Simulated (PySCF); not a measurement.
CH11NOSi3, SMILES [SiH2](C[SiH2]N[SiH3])O. Atoms are numbered in the order given.

```xyz
17

O      1.1150    -0.5776     1.5442
Si     2.0856     0.2975     0.5041
C      1.0142     1.0568    -0.8585
Si    -0.2213    -0.1583    -1.5805
N     -1.1690    -0.8471    -0.2473
Si    -2.2531     0.0519     0.8133
H      0.3379    -0.9503     1.0747
H      3.1217    -0.5564    -0.1490
H      2.7766     1.3445     1.3010
H      1.6534     1.4408    -1.6748
H      0.4620     1.9228    -0.4509
H      0.4666    -1.3107    -2.2246
H     -1.0851     0.5016    -2.6038
H     -1.4598    -1.8132    -0.4153
H     -2.3233    -0.6170     2.1387
H     -1.6920     1.4196     0.9477
H     -3.6372     0.1540     0.2673
```

Coordinates come from a TPSSh-D3(BJ)/def2-SVP optimisation. The structure was generated by enumeration, and PubChem lists no compound with its InChIKey, so it may never have been made. Other conformers were not sampled.

Level of theory: PySCF with PBE/def2-TZVP.

Atomic charges (e):

```tsv
atom	meta-Löwdin	Mulliken
O1	-0.74	-0.48
Si2	0.82	0.36
C3	-0.71	-0.42
Si4	0.69	[?]
N5	-0.76	-0.53
Si6	0.54	[?]
H7	0.32	0.31
H8	-0.13	[?]
H9	-0.10	[?]
H10	0.15	[?]
H11	0.14	[?]
H12	-0.10	-0.02
H13	-0.11	-0.03
H14	0.24	[?]
H15	-0.08	[?]
H16	-0.08	[?]
H17	-0.10	[?]
```

Complete the blanks. (An estimate is asked for; the answer gives what the named calculation found.)


- Si4, Mulliken: 0.26
- Si6, Mulliken: 0.20
- H8, Mulliken: -0.06
- H9, Mulliken: -0.04
- H10, Mulliken: 0.13
- H11, Mulliken: 0.14
- H14, Mulliken: 0.23
- H15, Mulliken: -0.01
- H16, Mulliken: -0.02
- H17, Mulliken: -0.03

Computed Mayer and Wiberg (Löwdin basis) orders of the bonds:
```
bond     Mayer  Wiberg
-------  -----  ------
O1–Si2    1.23    1.70
Si2–C3    0.97    1.16
C3–Si4    1.01    1.20
Si4–N5    1.05    1.34
N5–Si6    1.08    1.40
O1–H7     0.83    0.96
Si2–H8    0.92    0.92
Si2–H9    0.93    0.93
C3–H10    0.91    0.83
C3–H11    0.91    0.83
Si4–H12   0.94    0.91
Si4–H13   0.93    0.92
N5–H14    0.89    0.88
Si6–H15   0.94    0.96
Si6–H16   0.95    0.95
Si6–H17   0.93    0.96
```
